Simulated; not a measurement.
Reactions of C$_{2}$H$_{8}$BNO$_{2}$ (`COB(N)OC`).

Calculated with an electronic-structure code (gas phase, PBE0-D4/def2-TZVP geometries, no zero-point term in ΔE). CCSD(T)/CBS is the MP2 limit (def2-TZVPP, def2-QZVPP) plus CCSD(T) − MP2 in def2-TZVPP, frozen cores. This one scheme is used for every species. DFT in def2-TZVPP. For Br, Ge outer-core shells are correlated without core-valence functions, which leaves a few kJ/mol of doubt a bond. Scalar relativity is left out up to krypton. Each species was taken in one conformer, which may not be the lowest.

```
                                                reaction  ωB97M-V (kJ/mol)
                    `COB(N)OC` + HBr → `COB(Br)OC` + NH₃                12
             `COB(N)OC` + `OBCBr` → `COB(Br)OC` + `NCBO`                29
 `COB(N)OC` + `N[SiH](S)Cl` → `COB(Cl)OC` + `N[SiH](N)S`                45
                    `COB(N)OC` + NH₃ → `COB(N)N` + CH₃OH                39
       `COB(N)OC` + `N[SiH2]S` → `COB(N)N` + `CO[SiH2]S`                -4
                     `COB(N)OC` + H₂O → `COB(O)OC` + NH₃               -35
`COB(N)OC` + `[SH][Ge][Cl]` → `C[S][Ge][Cl]` + `COB(N)O`               -44
                  `COB(N)OC` + `NB(Br)Br` → 2 `COB(N)Br`               -19
                    `COB(N)OC` + HCl → `COB(Cl)OC` + NH₃                 2
           `COB(N)OC` + `CC(O)F` → `COC(C)F` + `COB(N)O`               -14
```

(1) Give the CCSD(T)/CBS values in the same order. (An estimate is asked.)

Largest T1 diagnostic: 0.014, for `C[S][Ge][Cl]`.

Answers

(1) The program gave: 7, 30, 44, 40, -4, -32, -50, -17, 1, -15 kJ/mol.

Wall-clock times of runs on species here (2 to 14 atoms): PBE0-D4/def2-TZVPP single point (23 runs), 0.2 to 10 s each on 2 to 8 threads, plus one NVIDIA H100 GPU for one of the runs; PBE0-D4/def2-TZVP vibrational analysis (21 runs), 0.8 s to 3.9 min each on 2 to 8 threads, plus one NVIDIA H100 GPU for 2 of the runs. They ran on various AMD EPYC, Arm Neoverse and Intel Xeon processors (where recorded). Some hosts and some GPUs were shared, and the program was a development build.
